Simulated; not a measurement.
Species: the plutonium ion Pu76+. Configuration: [Ar].

Calculated with a radial shooting solver on a logarithmic mesh with Libxc functionals: Dirac Kohn-Sham, PBE, spin-unpolarised, spherical densities, point nucleus.

Energy parts (hartree):
part                       energy
total                 -22517.6790
kinetic                29434.6615
electron-nucleus      -53760.8040
Hartree                 2059.3051
exchange-correlation    -250.8415

Orbitals (lengths in bohr, moments of r in powers of bohr; r(max) is where P^2 peaks; r(90%) holds 90 % of the orbital's charge):
orbital  occ.  eigenvalue (hartree)    r(max)  r(90%)  small-component weight
1s1/2       2             -4734.884  0.007793  0.0245                1.34e-01
2s1/2       2             -1085.696   0.04676  0.0858                3.22e-02
2p1/2       2             -1058.142   0.03318  0.0742                3.22e-02
2p3/2       4             -899.0187   0.04227  0.0876                2.71e-02
3s1/2       2             -426.3224    0.1281   0.198                1.24e-02
3p1/2       2             -415.9383    0.1179   0.189                1.23e-02
3p3/2       4             -373.5502    0.1341   0.210                1.10e-02
3d3/2       0             -360.6303    0.1014   0.184                1.07e-02
3d5/2       0             -351.5518    0.1056   0.189                1.04e-02
4s1/2       0             -223.2600    0.2584   0.362                6.32e-03

The highest occupied level is 3p3/2 at -10164.8 eV. For comparison, the ionisation energy in NIST's Atomic Spectra Database is 10230 eV (theoretical). In exact Kohn-Sham theory the highest level is minus the ionisation energy; the functional's error, spin-orbit coupling or QED terms that a run lacks, the filling of open shells and the uncertainty of a tabulated value can all part the two. The density falls to 0.001 e/bohr^3 at r = 0.45 bohr. Summed over all electrons, <r^2> = 0.1976 bohr^2, which gives a Langevin (diamagnetic) susceptibility term of -0.157 x 10^-6 cm^3/mol.

Time and hardware: the calculation behind this needed 0.1 s on one thread (processor not recorded).
